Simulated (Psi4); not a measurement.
H4Al2F2, singlet, at a GFN2-xTB geometry (such geometries of metal compounds can be far from the true shape). Base run: CAM-B3LYP/6-31G (Psi4).

The Psi4 input:
```
memory 2 GB

molecule mol {
0 1
Al    1.401670   -0.001643   -0.008361
Al   -1.401670    0.001643    0.008361
F     0.001292    1.171612   -0.013612
H     2.061320    0.013645    1.370045
H     2.044792   -0.018457   -1.394538
F    -0.001292   -1.171612    0.013612
H    -2.044792    0.018457    1.394538
H    -2.061320   -0.013645   -1.370045
}

set {
  basis 6-31g
  reference rks
}

energy('cam-b3lyp')
print_variables()
```

The base run was repeated with changes; each row names its change, and settings that it needs were set with it.

```csv
change,basis functions,E (Eh),core-seconds (rough)
base,52,-686.96617,6
basis = STO-3G,32,-678.28675,5
basis = 3-21G,52,-683.31099,6
basis = def2-SV(P),72,-686.77493,5
basis = pcseg-1,84,-687.03351,6
basis = 6-31G**,88,-687.05807,6
basis = 6-311G**,?,?,7
basis = 6-311++G**,132,-687.16550,10
basis = aug-cc-pVDZ,136,-687.10657,10
basis = def2-TZVP,?,?,10
basis = pcseg-2,?,?,10
basis = cc-pV(T+d)Z,?,?,10
basis = aug-cc-pVTZ,284,-687.19580,40
```

Some entries are withheld; supply them.


- basis = 6-311G**, basis functions: 112
- basis = 6-311G**, E (Eh): -687.16036
- basis = def2-TZVP, basis functions: 160
- basis = def2-TZVP, E (Eh): -687.20482
- basis = pcseg-2, basis functions: 184
- basis = pcseg-2, E (Eh): -687.21596
- basis = cc-pV(T+d)Z, basis functions: 194
- basis = cc-pV(T+d)Z, E (Eh): -687.19673

Totals compare only among sets that treat the same electrons; sets with core potentials leave the core out.
